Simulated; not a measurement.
Results at the PBE0-D4/def2-TZVP geometry: HOMO–LUMO gap (ωB97M-V/def2-TZVPP) 8.25 eV; LUMO energy (PBE/def2-TZVPP) -3.93 eV; ideal-gas entropy at 298 K and 1 bar (rigid rotor, harmonic PBE0-D4/def2-TZVP) 317 J/(mol·K).

Each molecule was computed in one conformer, which needn't be the lowest.

Task: Which molecule gave them?
A. `S[SiH]1CO1`
B. `O=C([SiH3])S`
C. `O[SiH2]C=S`
D. `O=CS[SiH3]`

Result: C. The others give `O=C([SiH3])S`: 10.25, -2.52, 325; `S[SiH]1CO1`: 11.28, -1.02, 313; `O=CS[SiH3]`: 11.18, -2.27, 316.

Wall-clock times of runs on species here: PBE0-D4/def2-TZVP vibrational analysis (4 runs), 96 s to 2.2 min each. They ran on 2 threads of Arm Neoverse V1 or Arm Neoverse V2. Shared hosts; development build.
